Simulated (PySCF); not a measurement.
The aim was a calculation of H$_{2}$BrFSn (SMILES [F][SnH2][Br]), singlet, at a GFN2-xTB geometry (such geometries of metal compounds can be far from the true shape) (all electrons, no relativity) with CASSCF(10,9)/STO-3G in PySCF.

Input for PySCF:
```python
from pyscf import gto, scf, mcscf
import numpy

mol = gto.M(
    atom='''
Sn   -0.80509109   -0.27633828    0.04532908
F    -1.52688239    1.42430122   -0.55077858
Br    1.62113479    0.08063691    0.06421974
H    -1.29435882   -1.36392601   -1.16128488
H    -1.44886294   -0.46016280    1.60414708
''',
    basis='sto-3g',
    verbose=4,
)

mf = scf.RHF(mol)
mf.kernel()
mc = mcscf.CASSCF(mf, 9, 10)
mc.fix_spin_(ss=0.0)
mc.max_cycle_macro = 1
mc.kernel()
occ = numpy.linalg.eigvalsh(mc.fcisolver.make_rdm1(mc.ci, mc.ncas, mc.nelecas))[::-1]
ss = mc.fcisolver.spin_square(mc.ci, mc.ncas, mc.nelecas)[0]
print('natural occupations', occ.round(4), ' <S^2>', round(ss, 4))
```

It wrote (shortened):

```
CAS (5e+5e, 9o), ncore = 43, nvir = 0
max_cycle_macro = 1
max_cycle_micro = 4
conv_tol = 1e-07
conv_tol_grad = None
orbital rotation max_stepsize = 0.02
orbital rotation threshold for CI restart = 0.01
augmented hessian ah_max_cycle = 30
augmented hessian ah_conv_tol = 1e-12
augmented hessian ah_linear dependence = 1e-14
augmented hessian ah_level shift = 1e-08
augmented hessian ah_start_tol = 2.5
augmented hessian ah_start_cycle = 3
augmented hessian ah_grad_trust_region = 3
kf_trust_region = 3
kf_interval = 4
ci_response_space = 4
ci_grad_trust_region = 3
with_dep4 0
natorb = False
canonicalization = True
sorting_mo_energy = False
ao2mo_level = 2
internal_rotation = False
******** <class 'pyscf.fci.addons.SpinPenaltyFCISolver'> ********
max. cycles = 50
conv_tol = 1e-08
davidson only = True
linear dependence = 1e-12
level shift = 0.001
max iter space = 12
nroots = 1
pspace_size = 400
spin = None
CASCI E = -8607.26119486280  S^2 = 0.0000000
Set conv_tol_grad to 0.000316228
macro iter   1 ( 21 JK    4 micro), CASSCF E = -8607.26795958023  dE = -6.76471743e-03  S^2 = 0.0000000
               |grad[o]|=0.0333  |grad[c]|=0.0117  |ddm|=0.0177  |maxRot[o]|=0.297
1-step CASSCF not converged,   1 macro ( 21 JK   4 micro) steps
CASSCF canonicalization
Density matrix diagonal elements [1.96552576 1.99237298 1.98828974 1.99466163 1.99104835 0.01008145
 0.03336452 0.0167143  0.00794127]
CASSCF energy = -8607.26795958023
CASCI E = -8607.26795958023  E(CI) = -17.7375592826502  S^2 = 0.0000000
natural occupations [1.998  1.9976 1.9897 1.9895 1.9582 0.0422 0.01   0.0077 0.0071]  <S^2> 0.0
```

Question: What went wrong, and how is it mended?

Answer: max_cycle_macro is too small. The run doesn't converge: `1-step CASSCF not converged,   1 macro ( 21 JK   4 micro) steps`. Mend: leave the default.
```diff
 mc.fix_spin_(ss=0.0)
-mc.max_cycle_macro = 1
 mc.kernel()
```
The mended run converges to -8607.29744 Eh.
